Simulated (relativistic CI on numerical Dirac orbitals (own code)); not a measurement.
Radial parameters of Bh³⁺

Method of calculation: Dirac-Coulomb-Breit CI, separate exchange-only KLI orbitals for each configuration, model QED (radiative potential, 1s self-energy scaled to tabulated hydrogen-like ionisation energies), valence Slater integrals scaled by 0.85, P86 correlation energy added to each configuration (own radial code, finite nucleus).

Slater integrals F^k, G^k are unscaled and averaged over j, outside the closed core [Rn] 5f14; ζ comes from projecting the Hamiltonian with its Breit term on Σ l·s of the shell.

- 6d⁴: F^2(6d,6d) = 55730, F^4(6d,6d) = 37347, ζ(6d) = 5253.5 cm⁻¹; <r>(6d) = 1.906, <r^2>(6d) = 4.139 (bohr units).
- 6d³7s: F^2(6d,6d) = 56187, F^4(6d,6d) = 37677, ζ(6d) = 5541, G^2(6d,7s) = 32304 cm⁻¹; <r>(6d) = 1.89, <r^2>(6d) = 4.072, <r>(7s) = 2.469, <r^2>(7s) = 6.771 (bohr units).
- 6d³7p: F^2(6d,6d) = 56910, F^4(6d,6d) = 38218, ζ(6d) = 5948.7, F^2(6d,7p) = 29476, G^1(6d,7p) = 16670, G^3(6d,7p) = 12983, ζ(7p) = 20186 cm⁻¹; <r>(6d) = 1.869, <r^2>(6d) = 3.98, <r>(7p) = 3.174, <r^2>(7p) = 11.26 (bohr units).

(1) Give the Racah parameters of the d shell in 6d⁴.

In this model ζ of a weakly bound d, f or g electron outside closed shells comes out too small, for d by up to a factor of two or three and at times with the wrong sign; that of an outer p electron is too small as well.

Correlation outside the listed configurations is missing or only estimated: errors of thousands of cm⁻¹ between configurations and terms are usual at this charge. Rates and lifetimes follow the computed energies and can be off by large factors. The fine structure of a lone outer electron comes out too small, for d and f at times inverted, and misplaced configurations move strength between like terms.

Averages of the first 10 configurations, taken without configuration mixing, which lowers the lowest level and can move excited configurations by several eV; other configurations of the list can lie among them:

| Configuration | Parity | States | Average energy above the lowest level (eV) |
| --- | --- | --- | --- |
| 6d⁴ | even | 210 | 5.2 |
| 6d³7s | even | 240 | 5.8 |
| 6d³7p | odd | 720 | 15.9 |
| 6d²7s7p | odd | 540 | 17.0 |
| 6d³6f | odd | 1680 | 26.9 |
| 6d³8s | even | 240 | 24.1 |
| 6d³7d | even | 1200 | 25.2 |
| 6d³8p | odd | 720 | 27.6 |
| 6d²6f7s | odd | 1260 | 28.8 |
| 6d³8d | even | 1200 | 31.5 |

## Answers

(1) B = F²/49 − 5F⁴/441 = 714 cm⁻¹ and C = 35F⁴/441 = 2964 cm⁻¹; values fitted to spectra at such low charge are typically 15 to 30 % smaller.

The calculation behind this took 9.7 s of wall time on one thread of Arm Neoverse N1. The host was shared with other jobs, which can slow a run.
